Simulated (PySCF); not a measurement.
Unrelated species, one level of theory. Computed, not measured: TDDFT CAM-B3LYP/def2-SVPD, vertical, gas phase, core orbitals frozen in the response in PySCF 2.14.0, density-fitted response routines. Geometries: GFN2-xTB; one conformer of each isolated species. Triplets are in the Tamm–Dancoff approximation. Ions are computed without counter-ions or solvent.

Question: Rank by computed HOMO energy, highest first.
A. `[H]/N=C\CC#C[SiH3]`
B. `N#CC1C[SiH2]C1`
C. `C[Si@H]([SiH2]O)S[SiH3]`
D. `C(C)#CC[c+]1cc1`
E. `N[SiH]1C=CC=C1`
F. `C#C[C+]1C=CCC1`
G. `CC#Cc1[cH+]c1C`
H. `Cc1n[nH]cc1S`

Answer: H (-7.43 eV), E (-7.81 eV), C (-8.32 eV), A (-9.04 eV), B (-9.99 eV), D (-13.37 eV), G (-13.72 eV), F (-14.38 eV).

| SMILES | HOMO (eV) | gap (eV) | f (S1) | T1 (eV) | α (au) | S1 mainly |
| --- | --- | --- | --- | --- | --- | --- |
| Cc1n[nH]cc1S | -7.43 | 8.35 | 0.003 | 4.34 | 79.2 | H→L (70%) |
| N[SiH]1C=CC=C1 | -7.81 | 7.40 | 0.039 | 2.54 | 75.5 | H→L (97%) |
| C[Si@H]([SiH2]O)S[SiH3] | -8.32 | 8.41 | 0.031 | 4.87 | 119.2 | H→L (89%) |
| [H]/N=C\CC#C[SiH3] | -9.04 | 10.01 | 0.004 | 4.51 | 80.7 | H→L (48%) |
| N#CC1C[SiH2]C1 | -9.99 | 10.51 | 0.007 | 6.36 | 73.4 | H-1→L (86%) |
| CC#CC[c+]1cc1 | -13.37 | 8.07 | 0.000 | 3.89 | 73.1 | H-1/H→L/L+1 (≥91%) |
| CC#Cc1[cH+]c1C | -13.72 | 7.83 | 0.000 | 3.39 | 81.0 | H→L (98%) |
| C#C[C+]1C=CCC1 | -14.38 | 6.84 | 0.000 | 2.50 | 80.3 | H-1→L (96%) |

H and L stand for HOMO and LUMO. A slash joins orbitals within 0.01 eV of each other, whose weights are summed (≥ marks a lower bound).

- `Cc1n[nH]cc1S`: Löwdin shares by element: HOMO sulfur 42%, carbon 31% or more, nitrogen 10% or more (atoms not listed hold the other 17%); LUMO sulfur 48%, hydrogen 28% or more, carbon 10% or more (atoms not listed hold the other 15%).
- `N[SiH]1C=CC=C1`: Löwdin shares by element: HOMO carbon 86%; LUMO carbon 71% (atoms not listed hold the other 29%).
- `C[Si@H]([SiH2]O)S[SiH3]`: Löwdin shares by element: HOMO sulfur 57%, silicon 28% (atoms not listed hold the other 16%); LUMO silicon 38% or more, sulfur 14%, oxygen 10% (atoms not listed hold the other 39%).
- `[H]/N=C\CC#C[SiH3]`: Löwdin shares by element: HOMO nitrogen 55%, carbon 23% or more, hydrogen 8% or more; LUMO (one of a set within 0.03 eV) carbon 33% or more, nitrogen 18%, silicon 11% (atoms not listed hold the other 38%).
- `N#CC1C[SiH2]C1`: Löwdin shares by element: HOMO (one of a set within 0.03 eV) carbon 53% or more, silicon 23%, hydrogen 4% or more (atoms not listed hold the other 19%); LUMO silicon 31%, carbon 21% or more, hydrogen 11% or more (atoms not listed hold the other 37%).
- `CC#CC[c+]1cc1`: Löwdin shares by element: HOMO (one of a set within 0.03 eV) carbon 81% or more (atoms not listed hold the other 19%); LUMO (one of a set within 0.03 eV) carbon 78% or more (atoms not listed hold the other 22%).
- `CC#Cc1[cH+]c1C`: Löwdin shares by element: HOMO carbon 82% or more (atoms not listed hold the other 18%); LUMO carbon 80% or more (atoms not listed hold the other 21%).
- `C#C[C+]1C=CCC1`: Löwdin shares by element: HOMO carbon 78% or more (atoms not listed hold the other 22%); LUMO carbon 74% or more (atoms not listed hold the other 26%).

Cost: 8 timed runs behind this (TDDFT CAM-B3LYP/def2-SVPD; inputs of 13 to 16 atoms) took 20 to 87 s of wall time each (median 29 s), on one thread of various Arm Neoverse and Intel Xeon processors (where recorded). Some hosts were shared with other jobs.
